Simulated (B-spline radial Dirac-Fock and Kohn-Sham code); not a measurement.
Level of theory: Dirac-Fock ΔSCF + Breit + QED; a B-spline atomic structure program. Free atoms and ions in their tabulated ground configurations, energies from the vacuum level.

Question: Order these levels by binding energy, lowest first.
A. Ho⁷⁺ 4s
B. Co⁺ 2p1/2
C. Ra³⁺ 4p3/2
D. Np²⁺ 4d3/2
E. Pu⁺ 4d3/2
F. Db³⁺ 5s

Answer: A (557.1 eV), F (608.3 eV), B (810.1 eV), D (834.8 eV), E (862.4 eV), C (918.7 eV).

Question: Order these levels by binding energy, lowest first.
A. Ce 5s
B. In 4d3/2
C. K⁺ 3p3/2
D. Cf⁺ 6p1/2
E. Bk²⁺ 6p1/2
F. Es⁴⁺ 5f

Answer: B (24.33 eV), C (30.53 eV), D (45.67 eV), A (48.94 eV), E (52.18 eV), F (55.80 eV).

Values without a named source are computed, but for edge energies of neutral atoms, which are taken from tables.
